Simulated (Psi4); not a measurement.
Here is a job for Psi4.
```
memory 2 GB

molecule {
0 1
  Cl    2.10500227   -0.48858342   -1.56076457
  Si    1.15002808   -0.11759071    0.17786792
  Cl    1.92269327    1.56678871    0.97681015
  Cl    1.52221827   -1.64568561    1.44232616
  Si   -1.15002808    0.11759071   -0.17786792
  Cl   -1.52391777    1.66420617   -1.41909364
  Cl   -1.91738160   -1.55604237   -1.00404894
  Cl   -2.10861444    0.45931652    1.56477085
}

set basis def2-tzvp

energy('pbe0')
print_variables()
```

Problem. What does this run give for the dipole moment, number of basis functions?

Solution. 
```
Property                    Value
-------------------------  ------
dipole moment              0.00 D
number of basis functions     296
```
